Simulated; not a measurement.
Born–Oppenheimer molecular dynamics of Cl2H5NSi (9 atoms, charge 0, multiplicity 1). It starts at the highest image of a converged band. Of that band: Neighbouring images differ by up to 1.5 eV, so the band resolves the path poorly. A vibrational analysis at the climbing image gives one clearly imaginary mode, 1490i cm⁻¹: a first-order saddle point.

These are results of an electronic-structure code, RKS B3LYP-D4/def2-SVP, not measurements.

| Quantity | Value |
| --- | --- |
| ensemble | NVE (velocity Verlet) |
| time step | 0.5 fs |
| steps asked | 200 |
| starting velocities drawn for | 300 K |
| seed | 10312 |

First frame:

```xyz
9
Properties=species:S:1:pos:R:3
Si -0.528 -0.537 -0.077
H 1.154 -0.972 0.429
Cl -0.149 -1.704 -1.773
Cl -1.112 -1.260 1.799
H -1.848 0.010 -0.502
H 1.228 0.093 0.313
N 0.465 1.070 -0.007
H 0.187 1.742 0.714
H 0.602 1.560 -0.895
```

Task: What does the run give?

Result: All steps were run.

```
steps done                                               : 200
time covered                                             : 100 fs
mean temperature over the second half                    : 1900 K
spread of the potential energy over the second half      : 24.4 meV per atom
mean potential energy of the second half above the start : -160.9 meV per atom
```

The conserved energy stayed within 0.2 meV per atom of its start (net change -0.06 meV per atom), so the integration is sound. The kinetic energy rose, since the run started high on the potential surface and went downhill. It ends in pieces (Cl2H3NSi + H2), so much of that is their flight and rotation, not heat. A run of 0.1 ps of so small a system gives no equilibrium averages. The orbitals stay closed-shell, which can raise the energy where a bond breaks towards radicals; this wasn't checked here.

Task: What happens to the structure?

Result: Between its relaxed ends the band would form Si1–N7, H2–H6 and break Si1–H2, H6–N7. These pairs go: Si1–N7 1.89 → 1.69 Å, H2–H6 1.07 → 0.79 Å, Si1–H2 1.81 → 10.37 Å, H6–N7 1.28 → 11.21 Å. In the last frame they stand as after the step (other bonds may differ from the relaxed reactants and products). It ends as Cl2H3NSi + H2. Pairs count as bonded within 1.25 times the sum of covalent radii (0.12 Å more for H–H). Another seed would give other details.

Task: How do temperature and energy run in time?

Result: 
| time (fs) | T (K) | potential energy less start (eV) | conserved less start (meV/atom) |
| --- | --- | --- | --- |
| 0.0 | 300 | 0.000 | 0.00 |
| 3.0 | 220 | 0.073 | 0.05 |
| 6.0 | 173 | 0.116 | 0.07 |
| 9.0 | 272 | 0.025 | 0.04 |
| 12.0 | 449 | -0.134 | 0.13 |
| 15.0 | 933 | -0.574 | -0.06 |
| 18.0 | 1327 | -0.930 | -0.02 |
| 21.0 | 1564 | -1.143 | 0.11 |
| 24.0 | 1705 | -1.271 | 0.06 |
| 27.0 | 1854 | -1.408 | -0.15 |
| 30.0 | 1985 | -1.526 | -0.15 |
| 33.0 | 2087 | -1.617 | 0.09 |
| 36.0 | 2265 | -1.777 | 0.10 |
| 39.0 | 2364 | -1.868 | -0.02 |
| 42.0 | 2416 | -1.916 | -0.13 |
| 45.0 | 2398 | -1.899 | -0.09 |
| 48.0 | 2296 | -1.805 | 0.13 |
| 51.0 | 2334 | -1.841 | 0.00 |
| 54.0 | 2310 | -1.819 | -0.08 |
| 57.0 | 2220 | -1.738 | -0.08 |
| 60.0 | 2071 | -1.603 | 0.01 |
| 63.0 | 1827 | -1.380 | 0.13 |
| 66.0 | 1707 | -1.274 | -0.07 |
| 69.0 | 1621 | -1.196 | -0.11 |
| 72.0 | 1610 | -1.185 | 0.00 |
| 75.0 | 1658 | -1.228 | 0.11 |
| 78.0 | 1692 | -1.259 | 0.10 |
| 81.0 | 1774 | -1.335 | -0.16 |
| 84.0 | 1748 | -1.311 | -0.15 |
| 87.0 | 1729 | -1.293 | 0.05 |
| 90.0 | 1798 | -1.354 | 0.17 |
| 93.0 | 1937 | -1.481 | 0.07 |
| 96.0 | 2157 | -1.682 | -0.19 |
| 99.0 | 2207 | -1.727 | -0.16 |

Time of the run: 2.3 min on 2 threads of AMD EPYC 9R45 96-Core Processor (Zen 5), with other jobs on the host, peak memory 0.21 GiB.
